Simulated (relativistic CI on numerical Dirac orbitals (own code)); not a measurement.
**Electric-dipole transitions in Th34+**

Computed by Dirac-Coulomb-Breit CI, orbitals from a KLI potential per configuration, model QED, unscaled Slater integrals (own radial code, finite nucleus).

Configurations in the expansion (outside the closed core [Ar] 3d10): 4s2 4p6 4d10 4f10, 4s2 4p6 4d10 4f9 5s, 4s2 4p6 4d9 4f11, 4s2 4p6 4d10 4f8 5s2, 4s2 4p6 4d8 4f12, 4s2 4p6 4d10 4f9 5p, 4s2 4p6 4d10 4f8 5s 5p, 4s2 4p5 4d10 4f11, 4s2 4p6 4d9 4f10 5s, 4s 4p6 4d10 4f11, 4s2 4p4 4d10 4f12, 4s2 4p6 4d10 4f9 6s, 4p6 4d10 4f12, 4s 4p6 4d9 4f12, 4s 4p5 4d10 4f12. Levels of other configurations are missing.

| λ vac (nm) | Lower | Upper | A (s⁻¹) | gf | Branching (%) |
| --- | --- | --- | --- | --- | --- |
| 5.3807 | 4s2 4p6 4d10 4f10 5I_8 [1] | 4s2 4p6 4d10 4f9 5s 5I°_8 [211] | 8.66e+05 | 6.39e-06 | 27.1 |
| 5.4500 | 4s2 4p6 4d10 4f10 3M_10 [21] | 4s2 4p6 4d10 4f9 5s 3M°_10 [366] | 3.47e+06 | 3.25e-05 | 38.8 |
| 5.5464 | 4s2 4p6 4d10 4f10 3H_6 [4] | 4s2 4p6 4d10 4f9 5s 5G°_6 [223] | 1.08e+06 | 6.46e-06 | 11.4 |
| 5.6413 | 4s2 4p6 4d10 4f10 3G_5 [2] | 4s2 4p6 4d10 4f9 5s 3G°_5 [171] | 7.11e+05 | 3.73e-06 | 8.2 |
| 5.6908 | 4s2 4p6 4d10 4f10 5I_8 [1] | 4s2 4p6 4d10 4f9 5s 3K°_8 [137] | 5.42e+05 | 4.48e-06 | 8.8 |
| 5.8219 | 4s2 4p6 4d10 4f10 3F_4 [6] | 4s2 4p6 4d10 4f9 5s 3G°_5 [158] | 1.16e+06 | 6.48e-06 | 8.6 |
| 5.8612 | 4s2 4p6 4d10 4f10 3K_6 [22] | 4s2 4p6 4d10 4f9 5s 5G°_6 [223] | 3.05e+06 | 2.04e-05 | 32.1 |
| 5.9278 | 4s2 4p6 4d10 4f10 3G_5 [2] | 4s2 4p6 4d10 4f9 5s 7H°_5 [124] | 1.13e+06 | 6.57e-06 | 17.5 |
| 5.9722 | 4s2 4p6 4d10 4f10 3D_2 [3] | 4s2 4p6 4d10 4f9 5s 5G°_2 [122] | 2.67e+06 | 7.13e-06 | 23.0 |
| 5.9771 | 4s2 4p6 4d10 4f10 1K_7 [32] | 4s2 4p6 4d10 4f9 5s 3I°_7 [220] | 2.95e+06 | 2.37e-05 | 27.8 |
| 5.9883 | 4s2 4p6 4d10 4f10 1H_5 [24] | 4s2 4p6 4d10 4f9 5s 3H°_5 [190] | 2.74e+06 | 1.62e-05 | 22.3 |
| 5.9978 | 4s2 4p6 4d10 4f10 5F_5 [10] | 4s2 4p6 4d10 4f9 5s 3I°_5 [147] | 2.86e+06 | 1.70e-05 | 21.2 |
| 6.0187 | 4s2 4p6 4d10 4f10 1H_5 [24] | 4s2 4p6 4d10 4f9 5s 3H°_6 [182] | 1.98e+06 | 1.40e-05 | 29.7 |
| 6.0271 | 4s2 4p6 4d10 4f10 3H_6 [4] | 4s2 4p6 4d10 4f9 5s 5H°_6 [121] | 6.44e+05 | 4.56e-06 | 18.7 |
| 6.0329 | 4s2 4p6 4d10 4f10 5G_5 [17] | 4s2 4p6 4d10 4f9 5s 5F°_5 [155] | 2.00e+06 | 1.20e-05 | 20.0 |
| 6.0878 | 4s2 4p6 4d10 4f10 3G_5 [2] | 4s2 4p6 4d10 4f9 5s 3G°_5 [113] | 5.23e+06 | 3.20e-05 | 43.9 |
| 6.1072 | 4s2 4p6 4d10 4f10 1N_10 [62] | 4s2 4p6 4d10 4f9 5s 3M°_10 [278] | 5.00e+06 | 5.87e-05 | 73.4 |
| 6.1129 | 4s2 4p6 4d10 4f10 3F_4 [7] | 4s2 4p6 4d10 4f9 5s 3D°_3 [120] | 5.03e+06 | 1.97e-05 | 40.5 |
| 6.1269 | 4s2 4p6 4d10 4f10 3I_6 [29] | 4s2 4p6 4d10 4f9 5s 3K°_6 [169] | 2.33e+06 | 1.71e-05 | 16.3 |
| 6.1345 | 4s2 4p6 4d10 4f10 5I_8 [1] | 4s2 4p6 4d10 4f9 5s 7H°_8 [108] | 1.06e+06 | 1.02e-05 | 67.1 |
| 6.2137 | 4s2 4p6 4d10 4f10 3M_10 [21] | 4s2 4p6 4d10 4f9 5s 3L°_9 [139] | 1.16e+06 | 1.27e-05 | 21.3 |
| 6.2409 | 4s2 4p6 4d10 4f10 1L_8 [30] | 4s2 4p6 4d10 4f9 5s 3K°_8 [150] | 1.84e+06 | 1.82e-05 | 27.5 |
| 6.2504 | 4s2 4p6 4d10 4f10 3F_4 [7] | 4s2 4p6 4d10 4f9 5s 3G°_5 [113] | 3.00e+06 | 1.93e-05 | 25.1 |
| 6.2663 | 4s2 4p6 4d10 4f10 3I_7 [40] | 4s2 4p6 4d10 4f9 5s 3I°_7 [166] | 2.51e+06 | 2.22e-05 | 23.1 |
| 6.2787 | 4s2 4p6 4d10 4f10 3I_6 [29] | 4s2 4p6 4d10 4f9 5s 3H°_5 [144] | 3.42e+06 | 2.22e-05 | 37.6 |
| 6.2806 | 4s2 4p6 4d10 4f10 3F_4 [7] | 4s2 4p6 4d10 4f9 5s 3F°_4 [112] | 2.71e+06 | 1.44e-05 | 18.8 |
| 6.3157 | 4s2 4p6 4d10 4f10 3H_5 [43] | 4s2 4p6 4d10 4f9 5s 3F°_4 [162] | 6.38e+06 | 3.43e-05 | 33.3 |
| 6.3262 | 4s2 4p6 4d10 4f10 1N_10 [62] | 4s2 4p6 4d10 4f9 5s 3M°_10 [210] | 2.90e+06 | 3.65e-05 | 61.0 |
| 6.4519 | 4s2 4p6 4d10 4f10 5G_6 [12] | 4s2 4p6 4d10 4f9 5s 5G°_6 [111] | 1.92e+06 | 1.56e-05 | 58.0 |
| 6.6292 | 4s2 4p6 4d10 4f10 3I_7 [18] | 4s2 4p6 4d10 4f9 5s 5H°_7 [109] | 1.31e+06 | 1.30e-05 | 27.4 |

Terms are leading LS components. Brackets give the number of a level in order of energy, since labels repeat. The list gives strong lines, with weight on those to low levels, without lines whose two gauges differ by over a factor of 2.5, among the lowest 400 of 9409 levels, so that lines to higher ones, which can be the strongest, are missing. Levels whose partners in the same complex of configurations lie outside the list can be far off, and so can their lines. Rates are taken at the computed energies, electric ones in the length gauge.

At this charge energies of transitions that change n are usually good to better than 1 %, and those within a shell (Δn = 0) to a few per cent. Terms inside the open d or f shell come out 10 to 20 % too wide with unscaled integrals.

LS names give the leading component of a level, which can be under half, so a name can repeat, a term be missing and a line seem to break the LS rules.

Timing: the calculation behind this took 19 s (wall time) on one thread (processor not recorded).
